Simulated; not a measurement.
Input (CCSD(T)/def2-SVPD):

Input:
```yaml
crystal:
  periodic: [false, false, false]
  atoms:
    - {symbol: Si, position_ang: [-1.43532087, 0.18288973, 0.37824352]}
    - {symbol: As, position_ang: [0.76135491, -0.12528119, -0.23192483]}
    - {symbol: H, position_ang: [-2.31529634, -0.68746336, -0.47729167]}
    - {symbol: H, position_ang: [-2.07482691, 1.54569124, 0.22889579]}
    - {symbol: H, position_ang: [-1.88496074, -0.16989847, 1.77890948]}
    - {symbol: H, position_ang: [1.24486416, 0.88549353, 0.82759657]}
basis:
  gaussian:
    orbitals: def2-SVPD
total_charge: -1
magnetization: {spin_polarized: false}
correlation: {method: ccsd_t, electrons: outside_noble_gas}
output: {forces: true}
```

End of the output:

```
cycle   7  -7.64391407 eV  change   -1.6e-5 eV  update   1.1e-4
cycle   8  -7.64394474 eV  change   -3.1e-5 eV  update   4.3e-5
cycle   9  -7.64394125 eV  change    3.5e-6 eV  update   1.4e-5
cycle  10  -7.64393759 eV  change    3.7e-6 eV  update   4.7e-6
cycle  11  -7.64393839 eV  change   -8.0e-7 eV  update   1.8e-6
perturbative correction -0.26906735 eV, -0.0098880429 hartree
the calculation of the forces begins
Total energy: -68719.42071447 eV, -2525.3921315604 hartree
Atom 0 at    -1.435321     0.182890     0.378244 Å, force    -0.101384     0.042202     0.059129 eV/Å
Atom 1 at     0.761355    -0.125281    -0.231925 Å, force     0.203077    -0.036970    -0.065794 eV/Å
Atom 2 at    -2.315296    -0.687463    -0.477292 Å, force    -0.077130    -0.057352    -0.054030 eV/Å
Atom 3 at    -2.074827     1.545691     0.228896 Å, force    -0.028024     0.081460    -0.035693 eV/Å
Atom 4 at    -1.884961    -0.169898     1.778909 Å, force    -0.013885    -0.046303     0.079739 eV/Å
Atom 5 at     1.244864     0.885494     0.827597 Å, force     0.017346     0.016961     0.016648 eV/Å
Dipole moment:     0.071248    -0.007743    -0.017297 e Å
```
